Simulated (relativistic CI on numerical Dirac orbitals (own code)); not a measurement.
Forbidden lines of Cf XXXV

Method of calculation: Dirac-Coulomb-Breit CI, orbitals from a KLI potential per configuration, a model potential for QED, unscaled Slater integrals (own radial code, finite nucleus).

CI space (outside the closed core [Kr] 4d10): 4f¹⁴5s²5p², 4f¹⁴5s5p³, 4f¹⁴5s²5p5d, 4f¹⁴5p⁴, 4f¹⁴5s²5d², 4f¹⁴5s5p²5d, 4f¹⁴5s²5p5f, 4f¹⁴5s²5p5g, 4f¹⁴5p²5d², 4f¹⁴5s5p²5f, 4f¹⁴5s²5f², 4f¹²5s²5p⁴, 4f¹³5s²5p³, 4f¹⁴5p³5d, 4f¹⁴5s5p5d², 4f¹³5s5p⁴. Levels of other configurations are missing.

| λ vac (nm) | Lower | Upper | Type | A (s⁻¹) | E lower (eV) | E upper (eV) |
| --- | --- | --- | --- | --- | --- | --- |
| 3.1419 | 4f¹⁴5s²5p² ¹D2 [3] | 4f¹³5s²5p³ ³G4 [100] | E2 | 4.09e+06 | 107.015 | 501.633 |
| 3.1909 | 4f¹⁴5s²5p² ¹D2 [3] | 4f¹³5s²5p³ ¹F3 [96] | E2 | 9.22e+07 | 107.015 | 495.572 |
| 3.1987 | 4f¹⁴5s²5p² ³P1 [2] | 4f¹³5s²5p³ ³F3 [85] | E2 | 9.74e+07 | 103.987 | 491.589 |
| 3.2183 | 4f¹⁴5s²5p² ³P0 [1] | 4f¹³5s²5p³ ³D2 [32] | E2 | 9.24e+07 | 0.000 | 385.245 |
| 3.2321 | 4f¹⁴5s²5p² ¹D2 [3] | 4f¹³5s²5p³ ³F4 [83] | E2 | 1.52e+07 | 107.015 | 490.615 |
| 10.680 | 4f¹⁴5s²5p² ³P1 [2] | 4f¹⁴5s²5p² ¹S0 [7] | M1 | 1.25e+07 | 103.987 | 220.073 |
| 10.907 | 4f¹³5s²5p³ ³F4 [35] | 4f¹³5s²5p³ ³G4 [100] | M1 | 3.26e+06 | 387.957 | 501.633 |
| 10.966 | 4f¹⁴5s²5p² ¹D2 [3] | 4f¹⁴5s²5p² ¹S0 [7] | E2 | 3.63e+06 | 107.015 | 220.073 |
| 11.246 | 4f¹³5s²5p³ ³G5 [31] | 4f¹³5s²5p³ ³H6 [94] | E2 | 1.33e+06 | 384.604 | 494.851 |
| 11.246 | 4f¹³5s²5p³ ³G5 [31] | 4f¹³5s²5p³ ³H6 [94] | M1 | 1.83e+06 | 384.604 | 494.851 |
| 11.330 | 4f¹⁴5s²5p² ³P1 [2] | 4f¹⁴5s²5p² ³P2 [6] | E2 | 9.24e+05 | 103.987 | 213.417 |
| 11.330 | 4f¹⁴5s²5p² ³P1 [2] | 4f¹⁴5s²5p² ³P2 [6] | M1 | 5.47e+06 | 103.987 | 213.417 |
| 11.366 | 4f¹³5s²5p³ ³G4 [38] | 4f¹³5s²5p³ ³H5 [111] | M1 | 1.78e+06 | 402.457 | 511.540 |
| 11.586 | 4f¹⁴5s²5p² ³P0 [1] | 4f¹⁴5s²5p² ¹D2 [3] | E2 | 1.09e+06 | 0.000 | 107.015 |
| 11.652 | 4f¹⁴5s²5p² ¹D2 [3] | 4f¹⁴5s²5p² ³P2 [6] | E2 | 1.98e+06 | 107.015 | 213.417 |
| 11.652 | 4f¹⁴5s²5p² ¹D2 [3] | 4f¹⁴5s²5p² ³P2 [6] | M1 | 5.35e+06 | 107.015 | 213.417 |
| 11.735 | 4f¹³5s²5p³ ³G5 [31] | 4f¹³5s²5p³ ⁵F5 [81] | M1 | 7.28e+06 | 384.604 | 490.260 |
| 11.923 | 4f¹⁴5s²5p² ³P0 [1] | 4f¹⁴5s²5p² ³P1 [2] | M1 | 6.70e+06 | 0.000 | 103.987 |
| 12.119 | 4f¹³5s²5p³ ³F4 [35] | 4f¹³5s²5p³ ⁵F5 [81] | M1 | 3.12e+06 | 387.957 | 490.260 |
| 12.283 | 4f¹⁴5s²5p5d ³F°3 [11] | 4f¹⁴5s²5p5d ³F°4 [26] | M1 | 5.15e+06 | 254.059 | 355.000 |

Terms are leading LS components. Brackets give the number of a level in order of energy, since labels repeat. The list gives strong lines, with weight on those to low levels, among the lowest 200 of 704 levels, so that lines to higher ones, which can be the strongest, are missing. Levels whose partners in the same complex of configurations lie outside the list can be far off, and so can their lines. Rates are taken at the computed energies, electric ones in the length gauge.

At this charge energies of transitions that change n are usually good to better than 1 %, and those within a shell (Δn = 0) to a few per cent.

LS names give the leading component of a level, which can be under half, so a name can repeat, a term be missing and a line seem to break the LS rules.

The calculation behind this took 2 s on one thread (processor not recorded).
